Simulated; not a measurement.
A short molecular-dynamics run on Cu(nacnacMe)(PH3) (C7H16CuN2P).

```yaml
crystal:
  periodic: [false, false, false]
  atoms:
    - {symbol: Cu, position_ang: [-0.703412, -1.213607, 0.067343]}
    - {symbol: N, position_ang: [1.194440, -0.935547, -0.051732]}
    - {symbol: C, position_ang: [2.137781, -2.035245, -0.079785]}
    - {symbol: C, position_ang: [1.662789, 0.312239, -0.107173]}
    - {symbol: C, position_ang: [3.155756, 0.538110, -0.194585]}
    - {symbol: C, position_ang: [0.850562, 1.470642, -0.089720]}
    - {symbol: C, position_ang: [-0.556740, 1.601308, -0.025243]}
    - {symbol: C, position_ang: [-1.102429, 3.011962, -0.035753]}
    - {symbol: N, position_ang: [-1.405881, 0.574292, 0.039037]}
    - {symbol: C, position_ang: [-2.827660, 0.849713, 0.098260]}
    - {symbol: H, position_ang: [2.765110, -2.045356, -0.992834]}
    - {symbol: H, position_ang: [1.588156, -2.987000, -0.050446]}
    - {symbol: H, position_ang: [2.833138, -2.030088, 0.782968]}
    - {symbol: H, position_ang: [3.679539, 0.085897, 0.664430]}
    - {symbol: H, position_ang: [3.577217, 0.067424, -1.098971]}
    - {symbol: H, position_ang: [3.398917, 1.607712, -0.220678]}
    - {symbol: H, position_ang: [1.396869, 2.414430, -0.138635]}
    - {symbol: H, position_ang: [-0.294892, 3.754002, -0.069111]}
    - {symbol: H, position_ang: [-1.716542, 3.209816, 0.858845]}
    - {symbol: H, position_ang: [-1.758501, 3.178901, -0.906933]}
    - {symbol: H, position_ang: [-3.191924, 1.442500, -0.763619]}
    - {symbol: H, position_ang: [-3.121413, 1.404167, 1.011764]}
    - {symbol: H, position_ang: [-3.382194, -0.099483, 0.100194]}
    - {symbol: P, position_ang: [-1.763287, -3.059267, 0.230691]}
    - {symbol: H, position_ang: [-1.241155, -4.313828, -0.219440]}
    - {symbol: H, position_ang: [-3.057953, -3.272593, -0.339342]}
    - {symbol: H, position_ang: [-2.116303, -3.531104, 1.530468]}
basis:
  gaussian: {orbitals: "6-31G*"}
magnetization: {spin_polarized: true, initial_magnetization: 0}
hamiltonian: {xc: {name: PBE}, dispersion: d3bjatm}
md: {timestep: 1 fs, n_steps: 15, ensemble: nvt_langevin, temperature: 500, initial_velocities: maxwell_boltzmann, friction: 0.01, seed: 291}
scf: {omitted_lower_state_checks: [starts]}
```

```sh
$ dft run in.yaml --threads 2 --pin off --events-out ev --progress --plain --max-ram 22528MiB --backend cuda --devices 0, --max-vram 18GiB
```

```json
{"step": "0", "time (fs)": "0.0", "potential energy (eV)": "-64398.5697", "kinetic (eV)": "1.6804", "T (K)": "481"}
{"step": "1", "time (fs)": "1.0", "potential energy (eV)": "-64398.4312", "kinetic (eV)": "1.5408", "T (K)": "441"}
{"step": "2", "time (fs)": "2.0", "potential energy (eV)": "-64398.1302", "kinetic (eV)": "1.2629", "T (K)": "362"}
{"step": "3", "time (fs)": "3.0", "potential energy (eV)": "-64397.9096", "kinetic (eV)": "1.0991", "T (K)": "315"}
{"step": "4", "time (fs)": "4.0", "potential energy (eV)": "-64397.8422", "kinetic (eV)": "1.0743", "T (K)": "308"}
{"step": "5", "time (fs)": "5.0", "potential energy (eV)": "-64397.8282", "kinetic (eV)": "1.0603", "T (K)": "304"}
{"step": "6", "time (fs)": "6.0", "potential energy (eV)": "-64397.7585", "kinetic (eV)": "0.9881", "T (K)": "283"}
{"step": "7", "time (fs)": "7.0", "potential energy (eV)": "-64397.6035", "kinetic (eV)": "0.8932", "T (K)": "256"}
{"step": "8", "time (fs)": "8.0", "potential energy (eV)": "-64397.4468", "kinetic (eV)": "0.8065", "T (K)": "231"}
{"step": "9", "time (fs)": "9.0", "potential energy (eV)": "-64397.4803", "kinetic (eV)": "0.8303", "T (K)": "238"}
{"step": "10", "time (fs)": "10.0", "potential energy (eV)": "-64397.6826", "kinetic (eV)": "0.9845", "T (K)": "282"}
{"step": "11", "time (fs)": "11.0", "potential energy (eV)": "-64397.8150", "kinetic (eV)": "1.1021", "T (K)": "316"}
{"step": "12", "time (fs)": "12.0", "potential energy (eV)": "-64397.7898", "kinetic (eV)": "1.0311", "T (K)": "295"}
{"step": "13", "time (fs)": "13.0", "potential energy (eV)": "-64397.7349", "kinetic (eV)": "0.9902", "T (K)": "284"}
{"step": "14", "time (fs)": "14.0", "potential energy (eV)": "-64397.7551", "kinetic (eV)": "0.9903", "T (K)": "284"}
{"step": "15", "time (fs)": "15.0", "potential energy (eV)": "-64397.8368", "kinetic (eV)": "1.0905", "T (K)": "312"}
```

Velocities are drawn at the set temperature; a run this short doesn't reach equilibrium. Under Langevin dynamics the printed temperature counts 3N degrees of freedom, so it starts below the set value.

The 6-31G sets use Cartesian d functions.

Frames (Å, forces in eV/Å):

```xyz
27
time=0.0 fs
Cu   -0.703   -1.214    0.067    0.139    0.230   -0.063
N     1.194   -0.936   -0.052   -1.280   -0.431    0.093
C     2.138   -2.035   -0.080    0.239   -0.230   -0.004
C     1.663    0.312   -0.107    0.156    0.466   -0.011
C     3.156    0.538   -0.195    0.077   -0.014   -0.011
C     0.851    1.471   -0.090   -0.057   -0.098    0.004
C    -0.557    1.601   -0.025    0.326    0.366   -0.029
C    -1.102    3.012   -0.036   -0.051    0.060   -0.002
N    -1.406    0.574    0.039    0.264   -1.330    0.039
C    -2.828    0.850    0.098   -0.319    0.094    0.022
H     2.765   -2.045   -0.993    0.020    0.022   -0.067
H     1.588   -2.987   -0.050   -0.043    0.004   -0.005
H     2.833   -2.030    0.783    0.023    0.020    0.064
H     3.680    0.086    0.664    0.052   -0.011    0.063
H     3.577    0.067   -1.099    0.049   -0.013   -0.067
H     3.399    1.608   -0.221    0.025    0.073   -0.002
H     1.397    2.414   -0.139    0.013    0.023   -0.001
H    -0.295    3.754   -0.069    0.051    0.058   -0.002
H    -1.717    3.210    0.859   -0.034    0.039    0.066
H    -1.759    3.179   -0.907   -0.038    0.037   -0.063
H    -3.192    1.442   -0.764    0.006    0.032   -0.068
H    -3.121    1.404    1.012    0.010    0.028    0.063
H    -3.382   -0.099    0.100    0.025   -0.033   -0.008
P    -1.763   -3.059    0.231    0.408    0.751    0.046
H    -1.241   -4.314   -0.219    0.051   -0.100   -0.069
H    -3.058   -3.273   -0.339   -0.097   -0.011   -0.083
H    -2.116   -3.531    1.530   -0.015   -0.033    0.094
27
time=1.0 fs
Cu   -0.701   -1.213    0.069    0.052    0.244   -0.050
N     1.187   -0.938   -0.051   -1.062   -0.389    0.081
C     2.138   -2.038   -0.086    0.139   -0.836    1.082
C     1.656    0.321   -0.105    0.537   -0.370   -0.099
C     3.153    0.539   -0.205    0.253   -0.115    0.486
C     0.850    1.464   -0.096   -0.006    0.987    0.053
C    -0.548    1.610   -0.022   -0.653   -0.289    0.069
C    -1.092    3.018   -0.028   -1.660   -0.641   -0.199
N    -1.415    0.576    0.041    0.910   -0.961   -0.122
C    -2.834    0.845    0.098   -0.618   -0.337    0.963
H     2.757   -2.040   -0.983    0.362    0.078   -0.514
H     1.629   -3.049   -0.058    0.124    0.991    0.010
H     2.851   -2.025    0.800   -0.452    0.009   -0.567
H     3.677    0.074    0.677   -0.196    0.228   -0.555
H     3.547    0.063   -1.122    0.121    0.031    0.093
H     3.410    1.612   -0.223   -0.051   -0.142   -0.032
H     1.381    2.437   -0.146   -0.084   -0.539    0.027
H    -0.317    3.740   -0.063    1.019    0.983   -0.030
H    -1.749    3.233    0.847    0.296   -0.131   -0.103
H    -1.764    3.177   -0.911    0.326   -0.028    0.235
H    -3.216    1.430   -0.746   -0.060    0.281   -0.333
H    -3.107    1.394    1.045    0.002   -0.195   -0.458
H    -3.400   -0.122    0.111    0.372    0.509   -0.015
P    -1.759   -3.064    0.230   -0.024    1.417   -0.030
H    -1.263   -4.288   -0.221    0.361   -0.736   -0.364
H    -3.064   -3.258   -0.367    0.153   -0.001    0.148
H    -2.081   -3.554    1.523   -0.162   -0.050    0.225
27
time=3.0 fs
Cu   -0.697   -1.213    0.073   -0.125    0.254   -0.035
N     1.170   -0.943   -0.052   -0.430   -0.265    0.065
C     2.143   -2.046   -0.094    0.099   -1.265    1.796
C     1.644    0.337   -0.100    1.112   -1.921   -0.313
C     3.147    0.542   -0.224    0.260   -0.430    0.698
C     0.848    1.455   -0.108   -0.274    2.393    0.162
C    -0.535    1.623   -0.015   -2.204   -1.199    0.265
C    -1.080    3.028   -0.013   -2.597   -0.784   -0.696
N    -1.430    0.575    0.043    1.766   -0.387   -0.360
C    -2.847    0.836    0.101   -0.749   -0.688    1.893
H     2.760   -2.028   -0.979    0.603    0.182   -0.790
H     1.720   -3.144   -0.077   -0.023    2.099    0.060
H     2.862   -2.014    0.814   -0.735   -0.018   -1.003
H     3.658    0.059    0.683   -0.280    0.400   -1.146
H     3.491    0.054   -1.174    0.175    0.249    0.601
H     3.423    1.615   -0.227   -0.110   -0.279   -0.108
H     1.341    2.463   -0.161    0.081   -1.009    0.047
H    -0.320    3.753   -0.056    1.246    1.273   -0.027
H    -1.800    3.276    0.814    0.666   -0.355   -0.046
H    -1.766    3.164   -0.913    0.740   -0.032    0.476
H    -3.264    1.414   -0.722   -0.060    0.465   -0.467
H    -3.087    1.363    1.091   -0.107   -0.272   -0.945
H    -3.422   -0.149    0.137    0.678    0.930   -0.095
P    -1.751   -3.073    0.230   -0.592    2.307   -0.115
H    -1.300   -4.266   -0.235    0.745   -1.551   -0.795
H    -3.071   -3.219   -0.416    0.498   -0.042    0.535
H    -2.019   -3.594    1.515   -0.382   -0.054    0.341
27
time=5.0 fs
Cu   -0.693   -1.214    0.079   -0.322    0.226   -0.026
N     1.151   -0.950   -0.051    0.299   -0.007    0.042
C     2.149   -2.059   -0.095    0.680   -0.316    0.465
C     1.634    0.348   -0.094    1.266   -2.889   -0.518
C     3.142    0.544   -0.242   -0.277   -0.666    0.251
C     0.844    1.456   -0.119   -0.725    2.135    0.248
C    -0.530    1.631   -0.011   -2.997   -1.621    0.487
C    -1.077    3.037    0.004   -0.738    0.847   -0.967
N    -1.437    0.570    0.044    1.906    0.054   -0.458
C    -2.863    0.823    0.109   -0.316    0.211    1.375
H     2.783   -2.009   -1.007    0.017    0.186    0.099
H     1.814   -3.162   -0.097   -0.652    1.674    0.118
H     2.850   -1.997    0.792   -0.330   -0.011   -0.568
H     3.624    0.061    0.657    0.088    0.177   -0.866
H     3.443    0.042   -1.210    0.251    0.401    0.886
H     3.429    1.607   -0.243   -0.077   -0.059   -0.150
H     1.299    2.453   -0.187    0.631   -0.369    0.037
H    -0.273    3.824   -0.051   -0.634   -0.569    0.079
H    -1.827    3.316    0.787    0.723   -0.465    0.255
H    -1.752    3.145   -0.896    0.640    0.130    0.132
H    -3.312    1.410   -0.718    0.265    0.160    0.012
H    -3.085    1.327    1.100   -0.202    0.025   -0.712
H    -3.424   -0.132    0.162    0.315    0.082   -0.179
P    -1.742   -3.078    0.230   -0.328    1.544   -0.283
H    -1.317   -4.300   -0.277    0.490   -0.789   -0.534
H    -3.059   -3.183   -0.432    0.459   -0.122    0.648
H    -1.979   -3.632    1.519   -0.432    0.033    0.127
27
time=7.0 fs
Cu   -0.688   -1.215    0.085   -0.538    0.163   -0.006
N     1.133   -0.958   -0.045    1.048    0.230   -0.021
C     2.157   -2.076   -0.094    0.698    2.048   -1.628
C     1.630    0.352   -0.090    0.833   -3.216   -0.603
C     3.133    0.543   -0.257   -1.061   -0.161   -0.109
C     0.838    1.463   -0.128   -1.140    0.893    0.384
C    -0.535    1.633   -0.008   -2.939   -1.558    0.610
C    -1.080    3.051    0.018    0.934    0.978   -0.760
N    -1.437    0.562    0.043    1.557    0.412   -0.412
C    -2.877    0.813    0.121    0.677    1.534    0.079
H     2.805   -1.978   -1.039   -0.544    0.002    0.902
H     1.881   -3.121   -0.105   -1.426   -0.284    0.083
H     2.826   -1.976    0.742    0.782    0.105    0.790
H     3.599    0.076    0.607    0.702   -0.391    0.129
H     3.401    0.045   -1.210    0.495    0.133    0.305
H     3.422    1.597   -0.261   -0.022    0.225   -0.178
H     1.281    2.427   -0.198    1.133    0.719   -0.029
H    -0.250    3.875   -0.043   -1.349   -1.374    0.161
H    -1.833    3.332    0.765    0.342   -0.320    0.816
H    -1.714    3.131   -0.865   -0.047    0.358   -0.864
H    -3.351    1.411   -0.715    0.576   -0.176    0.411
H    -3.095    1.297    1.081   -0.282    0.559    0.185
H    -3.408   -0.100    0.182   -0.536   -1.533   -0.195
P    -1.732   -3.079    0.229    0.308    0.145   -0.327
H    -1.317   -4.361   -0.342    0.068    0.508    0.065
H    -3.031   -3.154   -0.420    0.093   -0.200    0.514
H    -1.960   -3.670    1.530   -0.361    0.198   -0.304
27
time=9.0 fs
Cu   -0.684   -1.215    0.090   -0.750    0.079    0.014
N     1.119   -0.967   -0.037    1.776    0.417   -0.085
C     2.169   -2.090   -0.097    0.386    3.952   -2.230
C     1.630    0.346   -0.089   -0.153   -2.698   -0.633
C     3.119    0.541   -0.273   -1.143    0.885    0.325
C     0.827    1.472   -0.135   -0.659    0.124    0.473
C    -0.549    1.632   -0.002   -2.276   -1.178    0.563
C    -1.079    3.069    0.031    0.983   -0.099   -1.002
N    -1.434    0.555    0.040    0.926    0.661   -0.283
C    -2.889    0.807    0.131    1.072    1.175   -0.620
H     2.809   -1.940   -1.041   -0.629   -0.268    0.881
H     1.886   -3.093   -0.107   -1.700   -1.815    0.036
H     2.831   -1.955    0.711    1.247    0.090    1.474
H     3.601    0.086    0.569    0.936   -0.613    0.550
H     3.375    0.067   -1.208    0.733   -0.325   -0.587
H     3.407    1.608   -0.281   -0.146   -0.162   -0.156
H     1.291    2.428   -0.200    0.984    0.694   -0.023
H    -0.290    3.883   -0.025   -0.605   -0.945    0.176
H    -1.818    3.325    0.767   -0.306   -0.093    1.250
H    -1.676    3.133   -0.865   -0.422    0.451   -1.100
H    -3.375    1.404   -0.694    0.625   -0.191    0.264
H    -3.113    1.291    1.064   -0.323    0.808    0.929
H    -3.403   -0.113    0.185   -0.597   -1.583   -0.161
P    -1.722   -3.079    0.230    1.019   -0.699   -0.134
H    -1.320   -4.412   -0.395   -0.114    1.248    0.462
H    -2.993   -3.142   -0.386   -0.606   -0.230    0.164
H    -1.958   -3.698    1.532   -0.260    0.313   -0.549
27
time=11.0 fs
Cu   -0.679   -1.212    0.096   -0.948   -0.038    0.038
N     1.110   -0.975   -0.030    2.476    0.517   -0.145
C     2.182   -2.094   -0.107    0.068    2.645    0.065
C     1.629    0.333   -0.090   -1.086   -1.758   -0.682
C     3.103    0.543   -0.289   -0.256    0.968    0.933
C     0.812    1.481   -0.140    0.502    0.217    0.471
C    -0.569    1.629    0.004   -1.224   -0.575    0.372
C    -1.074    3.082    0.039   -1.506   -1.735   -1.360
N    -1.430    0.549    0.038    0.232    0.700   -0.033
C    -2.894    0.802    0.138    0.413   -0.654    0.667
H     2.802   -1.913   -1.012   -0.211   -0.374    0.001
H     1.825   -3.120   -0.101   -0.730   -0.123    0.025
H     2.886   -1.938    0.734   -0.090   -0.347    0.087
H     3.626    0.082    0.561    0.467   -0.157   -0.143
H     3.384    0.089   -1.227    0.628   -0.369   -0.592
H     3.381    1.630   -0.304   -0.263   -0.660   -0.053
H     1.334    2.450   -0.207    0.106   -0.405    0.068
H    -0.348    3.858   -0.008    1.200    0.574    0.161
H    -1.808    3.314    0.808   -0.182   -0.123    0.608
H    -1.649    3.155   -0.908   -0.146    0.367    0.002
H    -3.359    1.387   -0.661    0.219    0.238   -0.562
H    -3.155    1.323    1.074    0.025    0.111    0.229
H    -3.422   -0.179    0.176    0.315    0.351   -0.099
P    -1.711   -3.080    0.230    1.255   -0.822   -0.082
H    -1.334   -4.417   -0.426   -0.090    1.352    0.550
H    -2.978   -3.135   -0.345   -1.014   -0.201   -0.088
H    -1.969   -3.719    1.514   -0.159    0.300   -0.437
27
time=13.0 fs
Cu   -0.675   -1.210    0.101   -1.070   -0.123    0.062
N     1.106   -0.983   -0.021    2.851    0.564   -0.220
C     2.191   -2.088   -0.113   -0.901    0.958    2.326
C     1.625    0.314   -0.095   -1.649   -0.670   -0.756
C     3.087    0.548   -0.300    0.939   -0.253    0.534
C     0.801    1.490   -0.148    1.023   -0.200    0.577
C    -0.592    1.627    0.014   -0.009   -0.157    0.028
C    -1.079    3.087    0.041   -3.144   -2.070   -0.924
N    -1.430    0.545    0.036   -0.304    0.612    0.305
C    -2.897    0.792    0.148   -0.078   -1.307    1.265
H     2.786   -1.902   -0.985    0.458   -0.269   -1.103
H     1.741   -3.140   -0.094    0.394    1.404   -0.025
H     2.936   -1.933    0.771   -1.086   -0.631   -0.994
H     3.658    0.071    0.559   -0.145    0.395   -0.853
H     3.433    0.101   -1.264    0.040    0.037    0.421
H     3.350    1.630   -0.335   -0.197   -0.411    0.104
H     1.375    2.456   -0.209   -0.496   -0.868    0.093
H    -0.360    3.846    0.013    1.788    1.063    0.244
H    -1.818    3.295    0.872    0.511   -0.195   -0.660
H    -1.627    3.185   -0.954    0.002    0.249    0.925
H    -3.331    1.379   -0.650   -0.044    0.348   -0.937
H    -3.210    1.360    1.081    0.422   -0.564   -0.369
H    -3.431   -0.236    0.162    0.731    1.467    0.013
P    -1.699   -3.083    0.231    0.682   -0.367   -0.220
H    -1.346   -4.374   -0.437    0.036    0.925    0.361
H    -3.000   -3.133   -0.304   -0.684   -0.134   -0.047
H    -1.979   -3.730    1.489   -0.069    0.194   -0.152
27
time=15.0 fs
Cu   -0.672   -1.208    0.105   -1.052   -0.166    0.075
N     1.112   -0.990   -0.015    2.738    0.564   -0.219
C     2.197   -2.076   -0.110   -1.246    0.374    2.084
C     1.616    0.294   -0.103   -1.715    0.328   -0.779
C     3.075    0.557   -0.310    1.365   -1.466   -0.177
C     0.791    1.496   -0.157    0.726   -1.324    0.718
C    -0.614    1.626    0.023    1.074    0.182   -0.334
C    -1.092    3.085    0.039   -1.891   -0.558   -0.404
N    -1.431    0.544    0.037   -0.688    0.283    0.612
C    -2.900    0.777    0.162   -0.283   -0.039    0.355
H     2.785   -1.905   -0.999    0.313   -0.309   -0.836
H     1.674   -3.105   -0.091    0.876    1.423   -0.055
H     2.945   -1.959    0.776   -1.111   -0.497   -1.025
H     3.681    0.083    0.528   -0.317    0.467   -0.732
H     3.482    0.107   -1.288   -0.501    0.335    1.031
H     3.311    1.617   -0.358    0.002    0.417    0.135
H     1.394    2.423   -0.207   -0.460   -0.304    0.047
H    -0.321    3.866    0.046    0.373   -0.348    0.334
H    -1.829    3.268    0.907    0.714   -0.069   -1.225
H    -1.598    3.231   -0.974   -0.131    0.104    1.094
H    -3.299    1.390   -0.677    0.130   -0.274   -0.146
H    -3.246    1.386    1.077    0.634   -0.919   -0.603
H    -3.419   -0.240    0.150    0.497    1.190    0.108
P    -1.690   -3.085    0.230   -0.540    0.893   -0.226
H    -1.364   -4.295   -0.433    0.315   -0.215   -0.247
H    -3.056   -3.126   -0.264    0.185   -0.067    0.139
H    -1.993   -3.732    1.458   -0.007   -0.004    0.275
```

Hardware: 2 threads of AMD EPYC 7R13 on a shared host and a share (18 GiB) of an NVIDIA H100 80GB HBM3. Wall time 63 s, peak host memory 0.99 GiB.
